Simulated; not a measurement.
A geometry relaxed with PBE-D3(BJ)/def2-TZVP run with an electronic-structure code, charge 0, multiplicity 2:

```xyz
2

Se     0.7421     0.0000     0.0000
H     -0.7421     0.0000     0.0000
```

Problem. Write the SMILES and the bond lengths and angles.

Solution. `[SeH]`
Bond lengths (Å): Se1–H2 1.484.
